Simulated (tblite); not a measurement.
Compound: C₇H₇O (doublet state).
Structure used (GFN2-xTB), in Å, numbered top down from 1:
```
atom  x, y, z in Å
C1    -2.2981   -0.1147   -0.8823
O2    -1.0757   -0.8067   -0.9459
C3    -0.0138   -0.3231   -0.2351
C4     1.1642   -1.0655   -0.3424
C5     2.3061   -0.6675    0.3378
C6     2.2233    0.4637    1.0985
C7     1.1019    1.2220    1.2354
C8    -0.0477    0.8210    0.5538
H9    -2.9861   -0.6755   -1.5133
H10   -2.6909   -0.0822    0.1394
H11   -2.2052    0.9056   -1.2687
H12    1.1665   -1.9500   -0.9605
H13    3.2160   -1.2418    0.2573
H14    1.0794    2.1100    1.8484
H15   -0.9444    1.4126    0.6556
```

Calculated harmonic vibrations of the isolated species, GFN2-xTB (tblite), most abundant isotopes, no scaling. Against measured fundamentals such values can be off by several per cent, at times by over 20. One conformer, not necessarily the lowest. Open shells enter through the occupations alone, without spin polarisation, and single modes of such species can be off by tens of per cent.

Harmonic wavenumbers (cm⁻¹): 92.3, 205.8, 247.4, 265.7, 341.9, 423.4, 453.1, 528.7, 563.0, 624.8, 762.6, 766.6, 821.0, 874.0, 893.6, 960.2, 1060.5, 1082.7, 1110.4, 1122.3, 1151.5, 1171.3, 1227.4, 1243.6, 1286.4, 1394.8, 1402.4, 1433.1, 1472.7, 1485.5, 1537.4, 1599.6, 2927.3, 2941.9, 3026.5, 3077.4, 3081.0, 3090.3, 3093.3.

A = 5085, B = 1645, C = 1253 MHz; mass 107.050 u (most abundant isotopes); point group Cs, symmetry number 1; spin multiplicity 2.

Question: Zero-point energy?

Answer: Half the sum of the wavenumbers: 25422 cm⁻¹ = 304.11 kJ/mol.

Question: Entropy at 400 K, 1 bar (ideal gas, RRHO, classical rotation)?

Answer: Translation 173.25, rotation 120.06, vibration 94.12, spin (R ln 2) 5.76: S = 393.2 J/(mol K).

Question: And Cp and H(400 K) − H(0)?

Answer: Cp = 157.15 J/(mol K), of which vibrations give 123.89 (their classical limit is 39 R = 324.3); H(400 K) − H(0) = 35.54 kJ/mol without the zero-point energy, 22.24 from vibrations.

Question: How do the functions run with temperature in this model?

Answer: 
```csv
T (K),S (J/(mol K)),Cp (J/(mol K)),H − H(0) (kJ/mol),G − H(0) (kJ/mol),ln q(vib)
100,264.0,53.9,4.07,-22.32,0.42
200,311.3,86.8,11.09,-51.17,1.57
300,353.1,122.4,21.53,-84.41,3.02
500,431.6,187.0,52.79,-162.99,6.34
800,534.0,247.6,118.88,-308.31,11.61
1000,592.1,272.8,171.06,-421.04,15.00
```

q(vib) and H(0) count from the zero-point level.

Question: Which modes carry the vibrational entropy at 400 K?

Answer: 92.3 cm⁻¹: 17.52; 205.8 cm⁻¹: 11.00; 247.4 cm⁻¹: 9.55; 265.7 cm⁻¹: 9.00; 341.9 cm⁻¹: 7.10; 423.4 cm⁻¹: 5.58 J/(mol K); the other 33 give 34.37 together.

Hindered rotation and anharmonicity are outside this model. Other conformers, if any are populated, would add a mixing term that is left out.

The run took 0.41 s on one thread of an Arm Neoverse V1, shared host with 32 logical CPUs at a one-minute load of 25. This covers the Hessian and the dipole derivatives.
